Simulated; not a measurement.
**Nudged elastic band run: CH6BNZn**

input.yaml

```yaml
crystal:
  periodic: [false, false, false]
  atoms:
    - { symbol: B, position_ang: [-1.242267, 0.506528, -0.439486] }
    - { symbol: "N", position_ang: [0.019054, 0.070438, -0.063639] }
    - { symbol: C, position_ang: [0.208589, -1.027594, 0.862106] }
    - { symbol: Zn, position_ang: [1.385865, 1.067174, -0.890272] }
    - { symbol: H, position_ang: [-1.329214, 1.437566, -1.221664] }
    - { symbol: H, position_ang: [-2.26065, 0.002541, -0.027429] }
    - { symbol: H, position_ang: [-0.748483, -1.444607, 1.179592] }
    - { symbol: H, position_ang: [0.78785, -1.841542, 0.415419] }
    - { symbol: H, position_ang: [0.743022, -0.712384, 1.763675] }
    - { symbol: H, position_ang: [2.519333, 1.890682, -1.575303] }
basis:
  gaussian: { orbitals: def2-SVP }
hamiltonian:
  xc: hf
neb:
  order_check: false
  images: 7
  f_tol: 0.05
  max_iterations: 60
  final_atoms:
    - { symbol: B, position_ang: [-0.95482816, 0.19665881, -0.13581945] }
    - { symbol: "N", position_ang: [0.4331566, -0.62856181, -0.24129247] }
    - { symbol: C, position_ang: [-0.32852286, -0.62247745, 1.03177929] }
    - { symbol: Zn, position_ang: [1.33406132, 0.9781933, -0.79561536] }
    - { symbol: H, position_ang: [-1.90637274, -0.16516041, -0.77587487] }
    - { symbol: H, position_ang: [-0.69424272, 1.41332457, -0.18369893] }
    - { symbol: H, position_ang: [-0.75324634, -1.592738, 1.264889] }
    - { symbol: H, position_ang: [0.42819808, -1.50688442, -0.72210898] }
    - { symbol: H, position_ang: [0.21302404, -0.20172588, 1.87355681] }
    - { symbol: H, position_ang: [2.31187177, 2.07817329, -1.31281603] }
  initial_path:
    images:
      - { positions_ang: [[-1.242267, 0.506528, -0.439486], [0.019054, 0.070438, -0.063639], [0.208589, -1.027594, 0.862106], [1.385865, 1.067174, -0.890272], [-1.329214, 1.437566, -1.221664], [-2.26065, 0.002541, -0.027429], [-0.748483, -1.444607, 1.179592], [0.78785, -1.841542, 0.415419], [0.743022, -0.712384, 1.763675], [2.519333, 1.890682, -1.575303]] }
      - { positions_ang: [[-1.22785226, 0.49141028, -0.43723784], [-0.00451223, -0.07375547, -0.17214371], [0.20388357, -1.01721651, 0.8552421], [1.48618946, 0.93770642, -1.02817477], [-1.55468811, 1.13836388, -1.17806936], [-1.97581248, 0.38304271, 0.01204228], [-0.71885091, -1.46104716, 1.20598297], [0.81527561, -1.71950784, 0.25724905], [0.69077474, -0.56485344, 1.71033174], [2.3686916, 1.83465913, -1.22222345]] }
      - { positions_ang: [[-1.21343752, 0.47629256, -0.43498968], [-0.02807846, -0.21794895, -0.28064842], [0.19917814, -1.00683902, 0.84837819], [1.58651392, 0.80823884, -1.16607754], [-1.78016222, 0.83916176, -1.13447472], [-1.69097496, 0.76354441, 0.05151356], [-0.68921881, -1.47748731, 1.23237395], [0.84270123, -1.59747367, 0.0990791], [0.63852748, -0.41732288, 1.65698848], [2.21805021, 1.77863627, -0.86914391]] }
      - { positions_ang: [[-1.19902278, 0.46117484, -0.43274152], [-0.0516447, -0.36214242, -0.38915313], [0.19447271, -0.99646153, 0.84151429], [1.68683838, 0.67877126, -1.30398032], [-2.00563633, 0.53995964, -1.09088009], [-1.40613744, 1.14404612, 0.09098483], [-0.65958672, -1.49392747, 1.25876492], [0.87012684, -1.47543951, -0.05909085], [0.58628022, -0.26979232, 1.60364522], [2.06740881, 1.7226134, -0.51606436]] }
      - { positions_ang: [[-1.18460804, 0.44605712, -0.43049336], [-0.07521093, -0.5063359, -0.49765784], [0.18976729, -0.98608404, 0.83465038], [1.78716284, 0.54930367, -1.44188309], [-2.23111044, 0.24075752, -1.04728545], [-1.12129992, 1.52454782, 0.13045611], [-0.62995462, -1.51036763, 1.28515589], [0.89755246, -1.35340534, -0.2172608], [0.53403296, -0.12226176, 1.55030197], [1.91676741, 1.66659053, -0.16298481]] }
      - { positions_ang: [[-1.12716307, 0.38370754, -0.35682488], [0.05188095, -0.53689237, -0.4335665], [0.06019475, -0.89518239, 0.88393261], [1.67388746, 0.65652608, -1.28031616], [-2.14992602, 0.13927804, -0.9794328], [-1.01453562, 1.49674201, 0.05191735], [-0.66077755, -1.53096022, 1.28008917], [0.78021386, -1.39177511, -0.34347285], [0.45378073, -0.14212779, 1.63111568], [2.0155435, 1.76948622, -0.45044262]] }
      - { positions_ang: [[-1.0697181, 0.32135797, -0.2831564], [0.17897284, -0.56744885, -0.36947516], [-0.06937779, -0.80428074, 0.93321483], [1.56061208, 0.76374849, -1.11874922], [-2.06874159, 0.03779855, -0.91158016], [-0.90777132, 1.4689362, -0.02662141], [-0.69160048, -1.55155281, 1.27502244], [0.66287527, -1.43014488, -0.46968489], [0.3735285, -0.16199382, 1.71192939], [2.11431959, 1.87238191, -0.73790042]] }
      - { positions_ang: [[-1.01227313, 0.25900839, -0.20948792], [0.30606472, -0.59800533, -0.30538382], [-0.19895032, -0.71337909, 0.98249706], [1.4473367, 0.87097089, -0.95718229], [-1.98755716, -0.06368093, -0.84372751], [-0.80100702, 1.44113038, -0.10516017], [-0.72242341, -1.5721454, 1.26995572], [0.54553668, -1.46851465, -0.59589693], [0.29327627, -0.18185985, 1.7927431], [2.21309568, 1.9752776, -1.02535822]] }
      - { positions_ang: [[-0.95482816, 0.19665881, -0.13581945], [0.4331566, -0.62856181, -0.24129247], [-0.32852286, -0.62247745, 1.03177929], [1.33406132, 0.9781933, -0.79561536], [-1.90637274, -0.16516041, -0.77587487], [-0.69424272, 1.41332457, -0.18369893], [-0.75324634, -1.592738, 1.264889], [0.42819808, -1.50688442, -0.72210898], [0.21302404, -0.20172588, 1.87355681], [2.31187177, 2.07817329, -1.31281603]] }
```

Command:

```bash
$ dft run input.yaml --threads 2 --pin off --max-ram 3072MiB --backend cpu --events-out ev --progress --plain --runs-dir out
```

Output, in part (warnings, iteration lines):

```
NEB end point (image 0): max|allowed force component| = 1.347e-2 eV/Å (the criterion of neb.relax_end_points is 1.000e-2)
NEB end point (image 8): max|allowed force component| = 1.118e-2 eV/Å (the criterion of neb.relax_end_points is 1.000e-2)
NEB iter   1: max|band force component| = 3.123e1 eV/Å  barrier→ = 12.8118 eV  barrier← = 11.6946 eV  Δτ_max = 0.2000 Å  (403 SCF iters)
NEB iter   2: max|band force component| = 8.763e0 eV/Å  barrier→ = 6.7378 eV  barrier← = 5.6205 eV  Δτ_max = 0.2000 Å  (272 SCF iters)
NEB iter   3: max|band force component| = 5.820e0 eV/Å  barrier→ = 6.2160 eV  barrier← = 5.0988 eV  Δτ_max = 0.1998 Å  (262 SCF iters)
NEB iter   4: max|band force component| = 2.834e0 eV/Å  barrier→ = 5.4752 eV  barrier← = 4.3580 eV  Δτ_max = 0.2000 Å  (265 SCF iters)
NEB iter   5: max|band force component| = 1.774e0 eV/Å  barrier→ = 4.8979 eV  barrier← = 3.7807 eV  Δτ_max = 0.2000 Å  (261 SCF iters)
NEB iter   6: max|band force component| = 1.575e0 eV/Å  barrier→ = 4.4603 eV  barrier← = 3.3431 eV  Δτ_max = 0.2000 Å  (264 SCF iters)
NEB iter   7: max|band force component| = 1.655e0 eV/Å  barrier→ = 4.1022 eV  barrier← = 2.9850 eV  Δτ_max = 0.1984 Å  (262 SCF iters)
NEB iter   8: max|band force component| = 1.457e0 eV/Å  barrier→ = 4.4435 eV  barrier← = 3.3263 eV  Δτ_max = 0.2000 Å  (261 SCF iters)
NEB iter   9: max|band force component| = 1.411e0 eV/Å  barrier→ = 5.0845 eV  barrier← = 3.9672 eV  Δτ_max = 0.2000 Å  (260 SCF iters)
NEB iter  10: max|band force component| = 6.126e-1 eV/Å  barrier→ = 5.0291 eV  barrier← = 3.9119 eV  Δτ_max = 0.1911 Å  (262 SCF iters)
NEB iter  11: max|band force component| = 1.287e0 eV/Å  barrier→ = 4.5733 eV  barrier← = 3.4561 eV  Δτ_max = 0.0940 Å  (257 SCF iters)
NEB iter  12: max|band force component| = 1.269e0 eV/Å  barrier→ = 4.6511 eV  barrier← = 3.5338 eV  Δτ_max = 0.0946 Å  (268 SCF iters)
NEB iter  13: max|band force component| = 9.935e-1 eV/Å  barrier→ = 4.4435 eV  barrier← = 3.3263 eV  Δτ_max = 0.0948 Å  (269 SCF iters)
NEB iter  14: max|band force component| = 5.036e-1 eV/Å  barrier→ = 4.1664 eV  barrier← = 3.0492 eV  Δτ_max = 0.0938 Å  (259 SCF iters)
NEB iter  15: max|band force component| = 3.065e0 eV/Å  barrier→ = 4.0808 eV  barrier← = 2.9636 eV  CI = image 4  Δτ_max = 0.1836 Å  (271 SCF iters)
NEB iter  16: max|band force component| = 1.868e0 eV/Å  barrier→ = 4.9265 eV  barrier← = 3.8093 eV  CI = image 4  Δτ_max = 0.1877 Å  (266 SCF iters)
NEB iter  17: max|band force component| = 1.955e0 eV/Å  barrier→ = 5.2070 eV  barrier← = 4.0897 eV  CI = image 4  Δτ_max = 0.1853 Å  (246 SCF iters)
NEB iter  18: max|band force component| = 1.607e0 eV/Å  barrier→ = 5.2232 eV  barrier← = 4.1060 eV  CI = image 4  Δτ_max = 0.2000 Å  (258 SCF iters)
NEB iter  19: max|band force component| = 1.136e0 eV/Å  barrier→ = 5.1578 eV  barrier← = 4.0406 eV  CI = image 4  Δτ_max = 0.1996 Å  (257 SCF iters)
NEB iter  20: max|band force component| = 1.595e0 eV/Å  barrier→ = 4.9846 eV  barrier← = 3.8673 eV  CI = image 4  Δτ_max = 0.1003 Å  (254 SCF iters)
NEB iter  21: max|band force component| = 6.607e-1 eV/Å  barrier→ = 4.9449 eV  barrier← = 3.8277 eV  CI = image 4  Δτ_max = 0.2000 Å  (261 SCF iters)
NEB iter  22: max|band force component| = 4.848e-1 eV/Å  barrier→ = 4.8740 eV  barrier← = 3.7568 eV  CI = image 4  Δτ_max = 0.1997 Å  (260 SCF iters)
NEB iter  23: max|band force component| = 3.717e-1 eV/Å  barrier→ = 4.7925 eV  barrier← = 3.6753 eV  CI = image 4  Δτ_max = 0.1992 Å  (259 SCF iters)
NEB iter  24: max|band force component| = 5.181e-1 eV/Å  barrier→ = 4.7178 eV  barrier← = 3.6005 eV  CI = image 4  Δτ_max = 0.0999 Å  (254 SCF iters)
NEB iter  25: max|band force component| = 2.842e-1 eV/Å  barrier→ = 4.6934 eV  barrier← = 3.5762 eV  CI = image 4  Δτ_max = 0.1970 Å  (260 SCF iters)
NEB iter  26: max|band force component| = 9.720e-1 eV/Å  barrier→ = 4.6814 eV  barrier← = 3.5642 eV  CI = image 4  Δτ_max = 0.1016 Å  (263 SCF iters)
NEB iter  27: max|band force component| = 1.170e0 eV/Å  barrier→ = 4.6669 eV  barrier← = 3.5497 eV  CI = image 4  Δτ_max = 0.0500 Å  (269 SCF iters)
NEB iter  28: max|band force component| = 6.994e-1 eV/Å  barrier→ = 4.6554 eV  barrier← = 3.5382 eV  CI = image 4  Δτ_max = 0.0500 Å  (271 SCF iters)
NEB iter  29: max|band force component| = 3.701e-1 eV/Å  barrier→ = 4.6432 eV  barrier← = 3.5260 eV  CI = image 4  Δτ_max = 0.0998 Å  (254 SCF iters)
NEB iter  30: max|band force component| = 5.716e-1 eV/Å  barrier→ = 4.6104 eV  barrier← = 3.4932 eV  CI = image 4  Δτ_max = 0.0499 Å  (260 SCF iters)
NEB iter  31: max|band force component| = 5.720e-1 eV/Å  barrier→ = 4.5902 eV  barrier← = 3.4730 eV  CI = image 4  Δτ_max = 0.0505 Å  (261 SCF iters)
NEB iter  32: max|band force component| = 7.146e-1 eV/Å  barrier→ = 4.5662 eV  barrier← = 3.4490 eV  CI = image 4  Δτ_max = 0.0499 Å  (255 SCF iters)
NEB iter  33: max|band force component| = 8.414e-1 eV/Å  barrier→ = 4.5375 eV  barrier← = 3.4203 eV  CI = image 4  Δτ_max = 0.0999 Å  (254 SCF iters)
NEB iter  34: max|band force component| = 1.089e0 eV/Å  barrier→ = 4.4694 eV  barrier← = 3.3522 eV  CI = image 4  Δτ_max = 0.1992 Å  (252 SCF iters)
NEB iter  35: max|band force component| = 2.045e0 eV/Å  barrier→ = 4.3164 eV  barrier← = 3.1991 eV  CI = image 4  Δτ_max = 0.0999 Å  (262 SCF iters)
NEB iter  36: max|band force component| = 2.322e0 eV/Å  barrier→ = 4.2387 eV  barrier← = 3.1215 eV  CI = image 4  Δτ_max = 0.1992 Å  (254 SCF iters)
NEB iter  37: max|band force component| = 1.852e0 eV/Å  barrier→ = 4.1584 eV  barrier← = 3.0412 eV  CI = image 4  Δτ_max = 0.2000 Å  (264 SCF iters)
NEB iter  38: max|band force component| = 1.614e0 eV/Å  barrier→ = 4.2615 eV  barrier← = 3.1442 eV  CI = image 4  Δτ_max = 0.1003 Å  (262 SCF iters)
NEB iter  39: max|band force component| = 1.492e0 eV/Å  barrier→ = 4.2830 eV  barrier← = 3.1657 eV  CI = image 4  Δτ_max = 0.2000 Å  (269 SCF iters)
NEB iter  40: max|band force component| = 1.449e0 eV/Å  barrier→ = 4.3141 eV  barrier← = 3.1969 eV  CI = image 4  Δτ_max = 0.1993 Å  (260 SCF iters)
NEB iter  41: max|band force component| = 1.521e0 eV/Å  barrier→ = 4.3483 eV  barrier← = 3.2311 eV  CI = image 4  Δτ_max = 0.1991 Å  (263 SCF iters)
NEB iter  42: max|band force component| = 1.253e0 eV/Å  barrier→ = 4.3145 eV  barrier← = 3.1973 eV  CI = image 4  Δτ_max = 0.2000 Å  (268 SCF iters)
NEB iter  43: max|band force component| = 1.182e0 eV/Å  barrier→ = 4.3684 eV  barrier← = 3.2512 eV  CI = image 4  Δτ_max = 0.1999 Å  (265 SCF iters)
NEB iter  44: max|band force component| = 3.423e0 eV/Å  barrier→ = 4.4073 eV  barrier← = 3.2901 eV  CI = image 3  Δτ_max = 0.2000 Å  (275 SCF iters)
NEB iter  45: max|band force component| = 3.329e0 eV/Å  barrier→ = 4.6545 eV  barrier← = 3.5373 eV  CI = image 3  Δτ_max = 0.1995 Å  (278 SCF iters)
NEB iter  46: max|band force component| = 2.793e0 eV/Å  barrier→ = 4.6220 eV  barrier← = 3.5048 eV  CI = image 3  Δτ_max = 0.2000 Å  (274 SCF iters)
NEB iter  47: max|band force component| = 2.111e0 eV/Å  barrier→ = 4.5964 eV  barrier← = 3.4792 eV  CI = image 4  Δτ_max = 0.2000 Å  (274 SCF iters)
NEB iter  48: max|band force component| = 2.658e0 eV/Å  barrier→ = 4.5278 eV  barrier← = 3.4106 eV  CI = image 3  Δτ_max = 0.1001 Å  (275 SCF iters)
NEB iter  49: max|band force component| = 2.106e0 eV/Å  barrier→ = 4.4322 eV  barrier← = 3.3149 eV  CI = image 3  Δτ_max = 0.2000 Å  (278 SCF iters)
NEB iter  50: max|band force component| = 3.092e0 eV/Å  barrier→ = 4.4104 eV  barrier← = 3.2932 eV  CI = image 4  Δτ_max = 0.1944 Å  (277 SCF iters)
NEB iter  51: max|band force component| = 2.672e0 eV/Å  barrier→ = 4.3678 eV  barrier← = 3.2505 eV  CI = image 4  Δτ_max = 0.2000 Å  (278 SCF iters)
NEB iter  52: max|band force component| = 3.463e0 eV/Å  barrier→ = 4.2842 eV  barrier← = 3.1670 eV  CI = image 4  Δτ_max = 0.1000 Å  (285 SCF iters)
NEB iter  53: max|band force component| = 1.676e0 eV/Å  barrier→ = 4.2429 eV  barrier← = 3.1257 eV  CI = image 4  Δτ_max = 0.2000 Å  (282 SCF iters)
NEB iter  54: max|band force component| = 2.631e0 eV/Å  barrier→ = 4.3872 eV  barrier← = 3.2700 eV  CI = image 2  Δτ_max = 0.2000 Å  (283 SCF iters)
NEB iter  55: max|band force component| = 2.180e0 eV/Å  barrier→ = 5.0820 eV  barrier← = 3.9647 eV  CI = image 2  Δτ_max = 0.2000 Å  (282 SCF iters)
NEB iter  56: max|band force component| = 2.938e0 eV/Å  barrier→ = 4.8734 eV  barrier← = 3.7562 eV  CI = image 2  Δτ_max = 0.1992 Å  (284 SCF iters)
NEB iter  57: max|band force component| = 2.849e0 eV/Å  barrier→ = 4.5508 eV  barrier← = 3.4335 eV  CI = image 2  Δτ_max = 0.2000 Å  (288 SCF iters)
NEB iter  58: max|band force component| = 3.176e0 eV/Å  barrier→ = 4.4211 eV  barrier← = 3.3038 eV  CI = image 2  Δτ_max = 0.1010 Å  (280 SCF iters)
NEB iter  59: max|band force component| = 1.813e0 eV/Å  barrier→ = 4.4158 eV  barrier← = 3.2986 eV  CI = image 4  Δτ_max = 0.1990 Å  (282 SCF iters)
NEB iter  60: max|band force component| = 9.220e0 eV/Å  barrier→ = 4.9757 eV  barrier← = 3.8585 eV  CI = image 2  Δτ_max = 0.1024 Å  (275 SCF iters)
Error: NEB band did not converge after 60 iterations: max|band force component| = 9.22e0 eV/Å (threshold 5.0e-2); raise `neb.max_iterations` in a new run, which can start from the last band evaluated (`neb.initial_path`, with `crystal.atoms` and `neb.final_atoms` set to its first and last images), …
```

The run ended unconverged. The band didn't meet its force threshold, so its energies are provisional: the largest band force was still 9.22 eV/Å, and over the last iterations the top moved between 4.42 and 4.98 eV. Neighbouring images lie up to 2.4 Å apart, so the band is torn or far too coarse. The orbitals stay closed-shell, which can raise the energy where a bond breaks towards radicals; this wasn't checked here.

Final band (atoms are numbered from 1 in the order of the input):

| image | path coordinate (Å) | energy (eV) | C3–H8 (Å) | B1–C3 (Å) | N2–H8 (Å) |
| --- | --- | --- | --- | --- | --- |
| 0 | 0.00 | 0.00 | 1.09 | 2.48 | 2.12 |
| 1 | 1.05 | 0.68 | 1.07 | 2.43 | 1.84 |
| 2 | 2.09 | 4.98 | 1.47 | 2.79 | 0.90 |
| 3 | 3.67 | 3.96 | 2.68 | 3.82 | 0.99 |
| 4 | 5.27 | 4.40 | 3.56 | 4.37 | 1.01 |
| 5 | 7.64 | 2.11 | 2.11 | 2.79 | 1.01 |
| 6 | 10.04 | 1.51 | 2.09 | 2.62 | 1.00 |
| 7 | 12.45 | 1.64 | 2.05 | 1.59 | 1.00 |
| 8 | 14.85 | 1.12 | 2.10 | 1.56 | 1.00 |

Run time: 7.9 min on 2 threads of Intel(R) Xeon(R) Platinum 8488C (Sapphire Rapids) (shared host), peak memory 0.23 GiB.
